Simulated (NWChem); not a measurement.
System: CH8BN; SMILES of its parts BC.N

Excerpt of the output:

```
             Northwest Computational Chemistry Package (NWChem) 7.3.0
             --------------------------------------------------------

 C1  symmetry detected

                             Geometry "geometry" -> ""
                             -------------------------

 Output coordinates in angstroms (scale by  1.889725989 to convert to a.u.)

  No.       Tag          Charge          X              Y              Z
 ---- ---------------- ---------- -------------- -------------- --------------
    1 B                    5.0000     0.73483208    -0.07578329    -0.00008245
    2 H                    1.0000     1.38413956     0.01797288    -0.99599633
    3 H                    1.0000     1.38422776     0.01752198     0.99578348
    4 C                    6.0000    -0.28242688    -1.33789358    -0.00032549
    5 H                    1.0000     0.26383824    -2.27787112     0.00271260
    6 H                    1.0000    -0.93043662    -1.35506067    -0.87850267
    7 H                    1.0000    -0.93035870    -1.35545831     0.87787189
    8 N                    7.0000    -0.25453967     1.25968222     0.00021742
    9 H                    1.0000    -0.83563294     1.21774664    -0.82920455
   10 H                    1.0000     0.30196105     2.10628019    -0.00155137
   11 H                    1.0000    -0.83555981     1.21737084     0.82973012

 Effective nuclear repulsion energy (a.u.)      79.3624849985

                                Z-matrix (autoz)
                                --------

 Units are Angstrom for bonds and degrees for angles

[...]

      ----------------------
      Optimization converged
      ----------------------

  Step       Energy      Delta E   Gmax     Grms     Xrms     Xmax
  ---- ---------------- -------- -------- -------- -------- --------
@    7    -122.28884522 -4.3D-08  0.00001  0.00001  0.00006  0.00017
                                     ok       ok       ok       ok

                                Z-matrix (autoz)
                                --------

 Units are Angstrom for bonds and degrees for angles

[...]

 Rotational Constants
 --------------------
 A=   0.866352 cm-1  (  1.246460 K)
 B=   0.251420 cm-1  (  0.361729 K)
 C=   0.220672 cm-1  (  0.317491 K)

 Temperature                      =   298.15K
 frequency scaling parameter      =   1.0000

 Zero-Point correction to Energy  =   61.854 kcal/mol  (  0.098570 au)
 Thermal correction to Energy     =   65.030 kcal/mol  (  0.103632 au)
 Thermal correction to Enthalpy   =   65.622 kcal/mol  (  0.104576 au)

 Total Entropy                    =   67.681 cal/mol-K
   - Translational                =   37.326 cal/mol-K (mol. weight =  45.0750)
   - Rotational                   =   23.023 cal/mol-K (symmetry #  =        1)
   - Vibrational                  =    7.332 cal/mol-K

 Cv (constant volume heat capacity) =   17.455 cal/mol-K
   - Translational                  =    2.979 cal/mol-K
   - Rotational                     =    2.979 cal/mol-K
   - Vibrational                    =   11.496 cal/mol-K

[normal modes left out]

 ----------------------------------------------------------------------------
 Normal Eigenvalue ||           Projected Infra Red Intensities
  Mode   [cm**-1]  || [atomic units] [(debye/angs)**2] [(KM/mol)] [arbitrary]
 ------ ---------- || -------------- ----------------- ---------- -----------
    1       -0.000 ||    0.019783           0.456        19.285       5.635
    2       -0.000 ||    0.002551           0.059         2.487       0.727
    3       -0.000 ||    0.010322           0.238        10.063       2.940
    4       -0.000 ||    0.007405           0.171         7.219       2.109
    5        0.000 ||    0.006641           0.153         6.474       1.892
    6        0.000 ||    0.003414           0.079         3.329       0.973
    7      215.027 ||    0.002119           0.049         2.066       0.604
    8      234.470 ||    0.003182           0.073         3.102       0.906
    9      289.972 ||    0.015184           0.350        14.802       4.325
   10      614.286 ||    0.000726           0.017         0.708       0.207
   11      642.933 ||    0.006623           0.153         6.456       1.886
   12      696.956 ||    0.001410           0.033         1.374       0.402
   13      709.981 ||    0.002671           0.062         2.604       0.761
   14      851.483 ||    0.010461           0.241        10.198       2.980
   15      982.768 ||    0.015385           0.355        14.998       4.383
   16     1045.097 ||    0.011541           0.266        11.250       3.287
   17     1077.418 ||    0.020440           0.472        19.926       5.822
   18     1162.637 ||    0.118045           2.723       115.076      33.625
   19     1185.133 ||    0.031650           0.730        30.854       9.016
   20     1293.909 ||    0.148877           3.435       145.133      42.408
   21     1314.330 ||    0.021484           0.496        20.944       6.120
   22     1447.751 ||    0.000694           0.016         0.677       0.198
   23     1451.362 ||    0.003217           0.074         3.136       0.916
   24     1624.528 ||    0.029616           0.683        28.871       8.436
   25     1627.581 ||    0.020829           0.481        20.306       5.933
   26     2425.505 ||    0.180182           4.157       175.650      51.325
   27     2465.657 ||    0.263206           6.072       256.586      74.974
   28     3012.218 ||    0.035313           0.815        34.425      10.059
   29     3083.324 ||    0.056875           1.312        55.445      16.201
   30     3128.207 ||    0.021824           0.503        21.275       6.217
   31     3485.067 ||    0.004515           0.104         4.401       1.286
   32     3602.080 ||    0.036308           0.838        35.395      10.342
   33     3618.342 ||    0.046012           1.062        44.855      13.107
 ----------------------------------------------------------------------------
```

Level: PBE0/def2-SVP. 

Task: Reconstruct the input file.

Result: One answer among several that fit: the input that was run:
```
start job
memory heap 200 mb stack 900 mb global 1100 mb
geometry units angstroms
  B      0.481258     0.466572     0.268623
  H      0.866445     0.402052     1.395434
  H      1.185868     1.125195    -0.432740
  C     -1.093354     0.828389     0.136624
  H     -1.292772     1.834788     0.496299
  H     -1.728839     0.156793     0.716731
  H     -1.447168     0.794469    -0.895374
  N      0.606207    -1.081931    -0.322013
  H      0.012464    -1.679708     0.241459
  H      1.568218    -1.396350    -0.276189
  H      0.278508    -1.077409    -1.281210
end
basis spherical
  * library def2-svp
end
dft
  xc pbe0
  iterations 150
end
driver
  maxiter 120
end
task dft optimize
task dft freq
```
